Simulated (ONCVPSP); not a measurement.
Building the ONCV potential for Cr (revPBE, scalar-relativistic).

| Quantity | Value |
| --- | --- |
| Element | chromium |
| Generator | ONCVPSP 4.0.1 |
| Type | optimised norm-conserving Vanderbilt (ONCV) |
| Functional | revPBE |
| Relativity | scalar-relativistic |
| Frozen core | [Ar] |
| Valence charge | 6 |
| Reference configuration | 3d5 4s1 |
| Partial waves | 4s: rc 2.40 bohr, ncon 4, nbas 7, qcut 3 1/bohr, 2 projectors, debl 1.9 Ha; p scattering state at 0.33 Ha: rc 2.50 bohr, ncon 5, nbas 8, qcut 3.8 1/bohr, 1 projector; 3d: rc 1.50 bohr, ncon 3, nbas 7, qcut 11.8 1/bohr, local |
| Local potential | the d channel |
| Core correction | Teter function fitted to the true core (icmod 2), fcfact 0.2 |

All-electron outer shells of the reference configuration (revPBE, scalar-relativistic, ld1.x):

| shell | level (eV) | outermost node (bohr) | outermost maximum (bohr) |
| --- | --- | --- | --- |
| 3p | -45.43 | 0.33 | 0.80 |
| 4s | -3.93 | 1.12 | 2.78 |
| 3d | -2.85 | – | 0.84 |

Calculated quality:

```json
{
 "Cutoffs needed": "47 Ha and 54 Ha (the cutoffs (Ha) at which the residual kinetic energy of the hardest occupied pseudo-wave falls to 1 and 0.1 mHa per electron)",
 "Ghost test": "ghosts flagged at negative energy: s at -175.7 eV, p at -75.0 eV; GHOST(+) flagged for s at 100.7 eV; a true bound ghost makes a file unfit for plane-wave use",
 "Configuration tests": "1 of 4 tests not solved or not reliable",
 "rms error of d²Exc/dni dnj": "10.93 mHa without and 6.93 mHa with the model core"
}
```

Generation and tests took about 2.1 s on one core of a shared server CPU.
